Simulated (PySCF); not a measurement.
B(F)(Cl)2(NH3) (BCl₂FH₃N), SMILES FB(Cl)Cl.N (of its parts, which are bonded in the computed structure), neutral, multiplicity 1.

The structure is a stationary point at PBE-D3(BJ)/def2-SVP. The structure was generated by enumeration; whether it is a known compound was not checked.

Calculation: PBE-D3(BJ)/def2-SVP (PySCF 2.14.0).

Frequencies are harmonic and unscaled.

Computed vibrational spectrum:
```csv
mode,ν (cm⁻¹),IR (km/mol),moving atoms (share of kinetic energy)
1,131,0.1,H 99 %
2,206,4.7,"Cl 62 %, F 15 %, N 14 %"
3,226,9.5,"N 34 %, Cl 26 %, H 24 %, F 15 %"
4,296,7.3,"Cl 32 %, F 23 %, H 21 %, N 14 %, B 10 %"
5,338,0.2,"F 45 %, Cl 45 %"
6,367,9.5,"F 35 %, N 29 %, Cl 23 %"
7,504,6.2,"Cl 36 %, N 27 %, F 18 %, H 11 %, B 8 %"
8,672,79.3,"H 38 %, B 37 %, Cl 13 %, N 11 %"
9,717,100.6,"B 67 %, H 16 %, N 12 %"
10,829,63.1,"H 51 %, B 17 %, N 16 %, F 15 %"
11,947,303.8,"B 50 %, H 37 %, N 11 %"
12,1172,256.5,"B 69 %, F 24 %"
13,1263,176.5,"H 82 %, N 18 %"
14,1538,28.7,H 95 %
15,1550,17.8,H 96 %
16,3351,9.9,H 98 %
17,3473,39.1,"H 92 %, N 8 %"
18,3492,59.1,"H 92 %, N 8 %"
```
